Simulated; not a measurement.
`CNB(F)F` + `C=N` → `C=NB(F)F` + CH₃NH₂ at 298.15 K and 1 bar (ligand exchange at a B–N bond).

Calculated with an electronic-structure code (gas phase, PBE0-D4/def2-TZVP geometries, no zero-point term in ΔE). CCSD(T)/CBS adds triple-zeta CCSD(T) − MP2 to the extrapolated MP2 energy (def2 sets, frozen cores). This one scheme is used for every species. One conformer a species, not always the lowest.

| species | CCSD(T)/CBS energy (Eh) | H − E (kJ/mol) | S (J/(mol·K)) |
| --- | --- | --- | --- |
| `CNB(F)F` | -319.70892 | 189.1 | 312.3 |
| `C=N` | -94.52360 | 115.3 | 227.0 |
| `C=NB(F)F` | -318.45710 | 123.0 | 304.8 |
| CH₃NH₂ | -95.75281 | 180.0 | 240.4 |

H − E and S are ideal-gas, rigid-rotor, harmonic terms from PBE0-D4/def2-TZVP, for one conformer and one mirror image of each species. 1 Eh = 2625.50 kJ/mol, R = 8.31446 J/(mol·K).

By hand: ΔE, ΔH, ΔS and ΔG.

ΔE = (-318.45710) + (-95.75281) − (-319.70892) − (-94.52360) = 0.02261 Eh = 59.4 kJ/mol. Δ(H − E) = 123.0 + 180.0 − 189.1 − 115.3 = -1.4, so ΔH = 58.0 kJ/mol. ΔS = 304.8 + 240.4 − 312.3 − 227.0 = 5.9 J/(mol·K). ΔG = 58.0 − 298.15 × (5.9)/1000 = 56.2 kJ/mol.

By hand: the equilibrium constant, and the temperature at which ΔG would vanish if ΔH and ΔS stayed fixed.

log₁₀ K = −ΔG/(RT ln 10) = -9.8. ΔG = 0 at ΔH/ΔS = 9831 K, far beyond where these terms or the molecules hold.

The number of gas molecules stays the same, so ΔS is small and ΔH decides. A doubt of 5 kJ/mol in ΔE shifts log₁₀ K by 0.9 here. Other conformers and mirror images would add mixing entropy, several J/(mol·K) or more a flexible species. These are equilibria of isolated gas molecules and say nothing of rates. Largest T1 diagnostic: 0.013 (customary marks: 0.02 for closed shells, 0.045 for open ones).

Wall-clock times of runs on species here (5 to 9 atoms): PBE0-D4/def2-TZVP relaxation (4 runs), 4.4 to 30 s each; PBE0-D4/def2-TZVP vibrational analysis (4 runs), 11 s to 2.9 min each. They ran on 2 threads of Arm Neoverse V2 (where recorded). Some hosts were shared, and the program was a development build.
